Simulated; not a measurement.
Molecular dynamics of C2H10ClInSi

Input file:

```yaml
crystal:
  periodic: [false, false, false]
  atoms:
    - { symbol: In, position_ang: [0.060487, 0.422489, -0.392806] }
    - { symbol: Cl, position_ang: [0.014249, -0.52944, 2.210659] }
    - { symbol: C, position_ang: [2.092823, -0.016293, -1.014677] }
    - { symbol: H, position_ang: [2.238279, -1.113867, -1.013931] }
    - { symbol: H, position_ang: [2.266593, 0.37476, -2.03596] }
    - { symbol: H, position_ang: [2.806958, 0.451606, -0.312488] }
    - { symbol: C, position_ang: [-1.979411, 0.111963, -1.071488] }
    - { symbol: H, position_ang: [-2.573334, -0.27125, -0.220673] }
    - { symbol: H, position_ang: [-2.404925, 1.076328, -1.408559] }
    - { symbol: H, position_ang: [-2.006578, -0.615598, -1.904628] }
    - { symbol: Si, position_ang: [0.019725, 2.791057, 1.104044] }
    - { symbol: H, position_ang: [1.043441, 3.198489, 2.13537] }
    - { symbol: H, position_ang: [0.358414, 3.595155, -0.137547] }
    - { symbol: H, position_ang: [-1.334054, 3.269969, 1.56322] }
    - { symbol: H, position_ang: [0.043829, 0.926135, 1.729361] }
basis:
  gaussian: { orbitals: def2-SVP }
hamiltonian:
  xc: pbe
md:
  timestep: 0.5
  n_steps: 200
  ensemble: nve
  temperature: 100.0
  initial_velocities: maxwell_boltzmann
  seed: 10944
```

Launched with:

```bash
$ dft run input.yaml --threads 4 --pin off --max-ram 5120MiB --backend cpu --events-out ev --progress --plain --runs-dir out
```

It starts at the highest image of a converged band. Of that band: A vibrational analysis at the climbing image gives 2 clearly imaginary modes (441i, 44i cm⁻¹): a point of higher order, so a lower path passes nearby.

Output, in part (one step line in 7, the closing report, with atoms numbered from 0):

```
md step     0: t =     0.00 fs  T =   100.0 K  F+E_penalty+E_count = -27789.97368664 eV  E_kin = 0.168038 eV  conserved = -27789.80564864 eV  (28 SCF iters)
md step     7: t =     3.50 fs  T =    70.2 K  F+E_penalty+E_count = -27789.92301180 eV  E_kin = 0.117910 eV  conserved = -27789.80510212 eV  (31 SCF iters)
md step    14: t =     7.00 fs  T =    55.9 K  F+E_penalty+E_count = -27789.89910857 eV  E_kin = 0.093918 eV  conserved = -27789.80519032 eV  (31 SCF iters)
md step    21: t =    10.50 fs  T =    62.8 K  F+E_penalty+E_count = -27789.91102532 eV  E_kin = 0.105540 eV  conserved = -27789.80548538 eV  (31 SCF iters)
md step    28: t =    14.00 fs  T =    63.5 K  F+E_penalty+E_count = -27789.91184938 eV  E_kin = 0.106731 eV  conserved = -27789.80511849 eV  (31 SCF iters)
md step    35: t =    17.50 fs  T =    68.2 K  F+E_penalty+E_count = -27789.91986666 eV  E_kin = 0.114586 eV  conserved = -27789.80528058 eV  (31 SCF iters)
md step    42: t =    21.00 fs  T =    71.0 K  F+E_penalty+E_count = -27789.92477124 eV  E_kin = 0.119289 eV  conserved = -27789.80548253 eV  (31 SCF iters)
md step    49: t =    24.50 fs  T =    58.1 K  F+E_penalty+E_count = -27789.90266147 eV  E_kin = 0.097546 eV  conserved = -27789.80511506 eV  (31 SCF iters)
md step    56: t =    28.00 fs  T =    51.5 K  F+E_penalty+E_count = -27789.89187807 eV  E_kin = 0.086621 eV  conserved = -27789.80525752 eV  (30 SCF iters)
md step    63: t =    31.50 fs  T =    66.3 K  F+E_penalty+E_count = -27789.91687158 eV  E_kin = 0.111391 eV  conserved = -27789.80548055 eV  (30 SCF iters)
md step    70: t =    35.00 fs  T =    62.7 K  F+E_penalty+E_count = -27789.91048333 eV  E_kin = 0.105441 eV  conserved = -27789.80504253 eV  (31 SCF iters)
md step    77: t =    38.50 fs  T =    76.0 K  F+E_penalty+E_count = -27789.93308788 eV  E_kin = 0.127677 eV  conserved = -27789.80541119 eV  (31 SCF iters)
md step    84: t =    42.00 fs  T =    73.5 K  F+E_penalty+E_count = -27789.92893458 eV  E_kin = 0.123522 eV  conserved = -27789.80541269 eV  (31 SCF iters)
md step    91: t =    45.50 fs  T =    60.2 K  F+E_penalty+E_count = -27789.90609919 eV  E_kin = 0.101095 eV  conserved = -27789.80500451 eV  (32 SCF iters)
md step    98: t =    49.00 fs  T =    83.0 K  F+E_penalty+E_count = -27789.94500365 eV  E_kin = 0.139538 eV  conserved = -27789.80546522 eV  (30 SCF iters)
md step   105: t =    52.50 fs  T =    83.2 K  F+E_penalty+E_count = -27789.94519812 eV  E_kin = 0.139881 eV  conserved = -27789.80531754 eV  (32 SCF iters)
md step   112: t =    56.00 fs  T =    81.0 K  F+E_penalty+E_count = -27789.94126028 eV  E_kin = 0.136177 eV  conserved = -27789.80508332 eV  (32 SCF iters)
md step   119: t =    59.50 fs  T =    92.3 K  F+E_penalty+E_count = -27789.96065538 eV  E_kin = 0.155182 eV  conserved = -27789.80547306 eV  (32 SCF iters)
md step   126: t =    63.00 fs  T =    84.2 K  F+E_penalty+E_count = -27789.94671773 eV  E_kin = 0.141464 eV  conserved = -27789.80525362 eV  (30 SCF iters)
md step   133: t =    66.50 fs  T =    89.2 K  F+E_penalty+E_count = -27789.95493455 eV  E_kin = 0.149848 eV  conserved = -27789.80508693 eV  (30 SCF iters)
md step   140: t =    70.00 fs  T =   114.2 K  F+E_penalty+E_count = -27789.99735584 eV  E_kin = 0.191901 eV  conserved = -27789.80545525 eV  (31 SCF iters)
md step   147: t =    73.50 fs  T =   122.6 K  F+E_penalty+E_count = -27790.01133067 eV  E_kin = 0.205982 eV  conserved = -27789.80534904 eV  (31 SCF iters)
md step   154: t =    77.00 fs  T =   105.3 K  F+E_penalty+E_count = -27789.98197874 eV  E_kin = 0.176910 eV  conserved = -27789.80506867 eV  (31 SCF iters)
md step   161: t =    80.50 fs  T =   110.4 K  F+E_penalty+E_count = -27789.99104631 eV  E_kin = 0.185513 eV  conserved = -27789.80553381 eV  (31 SCF iters)
md step   168: t =    84.00 fs  T =    98.8 K  F+E_penalty+E_count = -27789.97121542 eV  E_kin = 0.166087 eV  conserved = -27789.80512890 eV  (31 SCF iters)
md step   175: t =    87.50 fs  T =   117.9 K  F+E_penalty+E_count = -27790.00340621 eV  E_kin = 0.198169 eV  conserved = -27789.80523694 eV  (31 SCF iters)
md step   182: t =    91.00 fs  T =   128.8 K  F+E_penalty+E_count = -27790.02180800 eV  E_kin = 0.216399 eV  conserved = -27789.80540891 eV  (31 SCF iters)
md step   189: t =    94.50 fs  T =   137.1 K  F+E_penalty+E_count = -27790.03570727 eV  E_kin = 0.230340 eV  conserved = -27789.80536688 eV  (30 SCF iters)
md step   196: t =    98.00 fs  T =   119.1 K  F+E_penalty+E_count = -27790.00520001 eV  E_kin = 0.200136 eV  conserved = -27789.80506392 eV  (30 SCF iters)
md step   200: t =   100.00 fs  T =   122.4 K  F+E_penalty+E_count = -27790.01087275 eV  E_kin = 0.205654 eV  conserved = -27789.80521875 eV  (29 SCF iters)
Total energy: -27790.01092321 eV, -1021.2640646822 hartree
Atom 0 at     0.067927     0.515458    -0.409301 Å, force    -0.032231    -0.129234    -0.016439 eV/Å
Atom 1 at    -0.005730    -0.737004     2.518446 Å, force     0.033826     0.559960    -0.158160 eV/Å
Atom 2 at     2.060884    -0.097553    -1.154240 Å, force    -0.045790     0.202419     0.800038 eV/Å
Atom 3 at     1.937817    -0.832239    -1.945536 Å, force    -0.036457    -0.487859    -0.503154 eV/Å
Atom 4 at     2.521586     0.817441    -1.576240 Å, force     0.111684    -0.025152     0.077505 eV/Å
Atom 5 at     2.710124    -0.529131    -0.345037 Å, force    -0.321386     0.313142    -0.339261 eV/Å
Atom 6 at    -1.944481     0.031250    -1.178631 Å, force     0.283140     0.314773    -0.301536 eV/Å
Atom 7 at    -2.476313    -0.655331    -0.511678 Å, force    -0.127271    -0.294837     0.304748 eV/Å
Atom 8 at    -2.539660     0.972639    -1.247423 Å, force     0.201108    -0.210520    -0.062763 eV/Å
Atom 9 at    -1.842469    -0.444198    -2.176370 Å, force    -0.120124     0.084494     0.043879 eV/Å
Atom 10 at     0.019031     2.777124     0.913676 Å, force    -0.304603     0.110746    -0.133282 eV/Å
Atom 11 at     1.138900     3.115285     1.841560 Å, force     0.343186     0.189010     0.010086 eV/Å
Atom 12 at    -0.006929     3.689554    -0.303783 Å, force     0.236283     0.077492     0.146430 eV/Å
Atom 13 at    -1.214089     3.198042     1.663865 Å, force    -0.183263    -0.124862     0.067727 eV/Å
Atom 14 at     0.048532     0.587855     2.292935 Å, force    -0.038104    -0.579571     0.064182 eV/Å
Dipole moment:     0.040938    -0.164292    -0.141143 e Å
```

All steps were run. The conserved energy stayed within 0.047 meV per atom of its start (net change 0.029 meV per atom), so the integration is sound. A run of 0.1 ps of so small a system gives no equilibrium averages. The orbitals stay closed-shell, which can raise the energy where a bond breaks towards radicals; this wasn't checked here.

The step under study would form In1–Si11, Cl2–H15 and break In1–Cl2, Si11–H15. These pairs go: In1–Si11 2.80 → 2.62 Å, Cl2–H15 1.53 → 1.35 Å, In1–Cl2 2.77 → 3.19 Å, Si11–H15 1.97 → 2.59 Å. In the last frame they stand as after the step (other bonds may differ from the relaxed reactants and products). It ends as C2H9InSi + ClH. Pairs count as bonded within 1.25 times the sum of covalent radii (0.12 Å more for H–H).

Last frame:

```xyz
15
Properties=species:S:1:pos:R:3
In 0.068 0.515 -0.409
Cl -0.006 -0.737 2.518
C 2.061 -0.098 -1.154
H 1.938 -0.832 -1.946
H 2.522 0.817 -1.576
H 2.710 -0.529 -0.345
C -1.944 0.031 -1.179
H -2.476 -0.655 -0.512
H -2.540 0.973 -1.247
H -1.843 -0.444 -2.176
Si 0.019 2.777 0.914
H 1.139 3.115 1.842
H -0.007 3.690 -0.304
H -1.214 3.198 1.664
H 0.049 0.588 2.293
```

Time of the run: 6.4 min on 4 threads of Arm Neoverse V1, with other jobs on the host, peak memory 0.21 GiB.
